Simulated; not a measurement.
Energy difference R1 → P1, each structure at its B3LYP-D3(BJ)/def2-TZVP stationary point, reached from a drawn start; harmonic modes at that level show minima.
R1, B2ClH5O (SMILES BOB.Cl) (charge 0, multiplicity 1):
```xyz
9

O     -0.14954     0.33053     0.71223
B     -1.30148    -0.32988     0.66927
H     -1.53728    -1.01520    -0.28859
H     -2.07164    -0.23080     1.57304
B      1.05852     0.87895     0.50894
H      1.11394     1.94022    -0.02886
H      2.01674     0.30326     0.92000
H     -0.11832    -1.07020    -1.73324
Cl     0.98894    -0.80679    -2.33281
```
P1, B2ClH5O (SMILES BCl.BO) (charge 0, multiplicity 1):
```xyz
9

B     -0.655    -2.034     0.002
H     -0.962    -3.174     0.107
H     -1.422    -1.134    -0.014
Cl     1.046    -1.664    -0.136
B      0.460     1.523    -0.405
H     -0.157     1.228    -1.381
H      1.635     1.744    -0.430
O     -0.242     1.634     0.747
H      0.296     1.878     1.508
```

P less R. No zero-point or thermal terms. One arrangement of each flexible species, with no search for the lowest. No counterpoise correction.

Correlated levels freeze the cores.

The values were computed with an electronic-structure code (Gaussian orbitals). All values are computed, each at the level named.

What is the computed reaction energy (wB97M-V/def2-TZVPPD)?

18 kJ/mol

What is the computed reaction energy (RI-MP2/aug-cc-pV(Q+d)Z)?

15 kJ/mol

Estimate the reaction energy that PBE/def2-TZVPPD returns for this input.

21 kJ/mol

The program is an electronic-structure code.
